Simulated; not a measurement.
# Molecular dynamics of H₃C₂N

Input:

```yaml
accuracy: low
crystal:
  lattice:
    - [8.78762, 0.0, 0.0]
    - [0.0, 8.78762, 0.0]
    - [0.0, 0.0, 8.78762]
  atoms:
    - { symbol: C, position: [0.17887989, 0.32520393, 0.1625612] }
    - { symbol: C, position: [0.15780503, 0.20949506, 0.27793339] }
    - { symbol: "N", position: [0.14017327, 0.11678004, 0.36964727] }
    - { symbol: H, position: [0.16071521, 0.4384338, 0.21099271] }
    - { symbol: H, position: [0.29396596, 0.31677169, 0.11672367] }
    - { symbol: H, position: [0.09778399, 0.30731803, 0.07020288] }
    - { symbol: C, position: [0.44033958, 0.76772679, 0.23177554] }
    - { symbol: C, position: [0.44313194, 0.66355134, 0.35982866] }
    - { symbol: "N", position: [0.44679737, 0.58156419, 0.46260205] }
    - { symbol: H, position: [0.55385371, 0.81605267, 0.21325309] }
    - { symbol: H, position: [0.40447502, 0.70845836, 0.12816951] }
    - { symbol: H, position: [0.35905022, 0.85903394, 0.2532481] }
    - { symbol: C, position: [0.96605963, 0.91418752, 0.09104484] }
    - { symbol: C, position: [1.02802339, 0.79560828, 0.18750393] }
    - { symbol: "N", position: [1.07485598, 0.69996391, 0.2646872] }
    - { symbol: H, position: [0.89100469, 0.86407952, 0.00619537] }
    - { symbol: H, position: [0.90444323, 0.99633304, 0.16026634] }
    - { symbol: H, position: [1.05792142, 0.97252278, 0.03133813] }
    - { symbol: C, position: [0.27798548, 0.89475036, 0.67005544] }
    - { symbol: C, position: [0.30778095, 0.94974188, 0.82232199] }
    - { symbol: "N", position: [0.33188622, 0.99441829, 0.94352057] }
    - { symbol: H, position: [0.1833213, 0.95677004, 0.61911247] }
    - { symbol: H, position: [0.37824094, 0.91110638, 0.59899807] }
    - { symbol: H, position: [0.25050816, 0.77411631, 0.67355361] }
    - { symbol: C, position: [0.83261302, 0.65811434, 0.57009357] }
    - { symbol: C, position: [0.92824317, 0.65262952, 0.70433456] }
    - { symbol: "N", position: [1.00655595, 0.64766651, 0.80991982] }
    - { symbol: H, position: [0.79098427, 0.77383914, 0.55306037] }
    - { symbol: H, position: [0.89934728, 0.62579989, 0.47027821] }
    - { symbol: H, position: [0.73535396, 0.58211972, 0.58247618] }
    - { symbol: C, position: [0.21993564, 0.33565234, 0.69453431] }
    - { symbol: C, position: [0.08934434, 0.25832401, 0.75824135] }
    - { symbol: "N", position: [-0.01382947, 0.19644001, 0.81073498] }
    - { symbol: H, position: [0.3064532, 0.35141821, 0.78204425] }
    - { symbol: H, position: [0.26722016, 0.26868682, 0.60164893] }
    - { symbol: H, position: [0.18706548, 0.44672114, 0.65044823] }
basis:
  ecutwfc: 500.0
kpoints:
  mp_grid: { grid: [1, 1, 1] }
hamiltonian:
  xc: r2scan
  dispersion: d3bj
scf:
  occupations: { method: fermi_dirac, width: 0.05 }
  lower_state_search: "off"
md:
  timestep: 0.5
  n_steps: 70
  ensemble: nvt_langevin
  temperature: 500.0
  initial_velocities: maxwell_boltzmann
  seed: 908625
  friction: 0.02
  masses: [{ species: H, mass: 2.014 }]
```

Run as:

```bash
$ dft run input.yaml --threads 2 --pin off --max-ram 5120MiB --backend cpu --events-out ev --progress --plain --runs-dir out
```

It starts from a partly relaxed structure (largest force component 0.23 eV/Å).

Output, in part (step lines):

```
md step     0: t =     0.00 fs  T =   486.1 K  F+E_penalty+E_count = -5615.80976842 eV  E_kin = 2.262050 eV  (10 SCF iters)
md step     1: t =     0.50 fs  T =   488.2 K  F+E_penalty+E_count = -5615.77438313 eV  E_kin = 2.271606 eV  (8 SCF iters)
md step     2: t =     1.00 fs  T =   465.6 K  F+E_penalty+E_count = -5615.67195004 eV  E_kin = 2.166562 eV  (8 SCF iters)
md step     3: t =     1.50 fs  T =   427.9 K  F+E_penalty+E_count = -5615.52089155 eV  E_kin = 1.990986 eV  (8 SCF iters)
md step     4: t =     2.00 fs  T =   378.7 K  F+E_penalty+E_count = -5615.34676962 eV  E_kin = 1.762001 eV  (8 SCF iters)
md step     5: t =     2.50 fs  T =   350.2 K  F+E_penalty+E_count = -5615.17622937 eV  E_kin = 1.629715 eV  (6 SCF iters)
md step     6: t =     3.00 fs  T =   331.8 K  F+E_penalty+E_count = -5615.03590086 eV  E_kin = 1.543853 eV  (6 SCF iters)
md step     7: t =     3.50 fs  T =   326.0 K  F+E_penalty+E_count = -5614.93601381 eV  E_kin = 1.517088 eV  (6 SCF iters)
[... lines left out ...]
```

The steps, from the saved trajectory:

```tsv
time (fs)	T (K)	potential energy less start (eV)
0	486	0.000
1	466	0.138
2	379	0.463
3	332	0.774
4	302	0.935
5	303	0.953
6	313	0.916
7	336	0.910
8	355	0.965
9	321	1.080
10	285	1.188
11	305	1.193
12	358	1.038
13	405	0.813
14	433	0.675
15	427	0.721
16	366	0.899
17	323	1.067
18	319	1.133
19	330	1.113
20	364	1.067
21	393	1.004
22	381	0.965
23	371	0.997
24	383	1.100
25	355	1.233
26	310	1.333
27	303	1.319
28	339	1.210
29	366	1.105
30	377	1.068
31	377	1.115
32	347	1.190
33	339	1.224
34	337	1.170
35	396	1.043
```

All steps were run. The mean temperature of the second half is 30 % below the set value. A run of 0.035 ps of so small a system gives no equilibrium averages. Limits of this set-up: coarse k mesh, low accuracy level.

Mean squared displacements from the first frame to the last, about the centre of mass: C 0.03 Å², N 0.07 Å², H 0.06 Å².

Last frame:

```xyz
36
Lattice="8.7876 0.0000 0.0000 0.0000 8.7876 0.0000 0.0000 0.0000 8.7876" Properties=species:S:1:pos:R:3
C 1.564 2.797 1.276
C 1.343 1.849 2.411
N 1.071 1.109 3.236
H 1.316 3.809 1.620
H 2.579 2.597 1.073
H 0.842 2.461 0.469
C 3.899 6.698 2.062
C 3.906 5.845 3.226
N 4.112 5.133 4.117
H 4.920 6.922 1.744
H 3.392 6.296 1.255
H 3.385 7.655 2.277
C 8.320 7.952 0.797
C 8.658 6.888 1.682
N 8.999 6.125 2.470
H 7.589 7.708 0.074
H 7.899 8.749 1.435
H 9.154 8.414 0.297
C 2.336 7.843 6.010
C 2.670 8.454 7.272
N 2.928 8.810 8.375
H 1.577 8.511 5.462
H 3.161 7.799 5.310
H 1.964 6.846 6.261
C 7.345 5.740 4.953
C 8.289 5.658 6.039
N 9.001 5.542 6.952
H 6.795 6.720 4.769
H 7.932 5.593 4.056
H 6.554 4.939 5.085
C 1.974 2.804 6.015
C 0.821 2.125 6.449
N -0.130 1.694 6.892
H 2.826 2.702 6.729
H 2.302 2.351 5.071
H 1.819 3.925 5.889
```

Time of the run: 29 min on 2 threads of Arm Neoverse N1, with other jobs on the host, peak memory 1.4 GiB.
